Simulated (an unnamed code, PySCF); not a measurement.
Energy difference 3 R1 + R2 → P1, each structure at its B3LYP-D3(BJ)/def2-TZVP stationary point, reached from a drawn start (curvature not checked).
P1, ClH7O3 (SMILES Cl.O.O.O) (charge 0, multiplicity 1):
```xyz
11

Cl     2.5158     0.1128     0.0909
H      1.4811     1.0123     0.0733
O      0.2481     1.9146     0.0648
H     -0.5397     1.3090     0.0945
H      0.1739     2.4339    -0.7432
O     -1.6800     0.0709     0.1038
H     -1.1464    -0.7561     0.0589
H     -2.2478    -0.0115     0.8763
O      0.0867    -1.9980     0.0250
H      0.9352    -1.5236     0.1039
H      0.1731    -2.5645    -0.7485
```
R1: H2O (SMILES O), charge 0, multiplicity 1.
R2: HCl (SMILES Cl), charge 0, multiplicity 1.

P less R. No zero-point or thermal terms. One arrangement of each flexible species, with no search for the lowest. No counterpoise correction.

Frozen-core correlation throughout.

The values were computed with the unnamed code (Gaussian orbitals); PySCF for the D3/D4 terms. Each number belongs to the level named beside it.

The comparison value is -24.48 kcal/mol (CCSD(T)/aug-cc-pV(T+d)Z). It is a level with limits of its own, not the exact answer.

### Question
Order these levels by how close they come to the comparison value for the reaction energy, closest first: PBE-D3(BJ)/def2-TZVPPD, SVWN5/def2-TZVPPD, HF/aug-cc-pV(T+d)Z, BLYP/def2-TZVPPD, BLYP-D3(BJ)/def2-TZVPPD. Give each level's value less the comparison value.

### Answer
BLYP-D3(BJ)/def2-TZVPPD (-2.16 kcal/mol), BLYP/def2-TZVPPD (2.78 kcal/mol), PBE-D3(BJ)/def2-TZVPPD (-5.75 kcal/mol), HF/aug-cc-pV(T+d)Z (13.33 kcal/mol), SVWN5/def2-TZVPPD (-21.06 kcal/mol)

The unnamed code is a program for electronic structure.
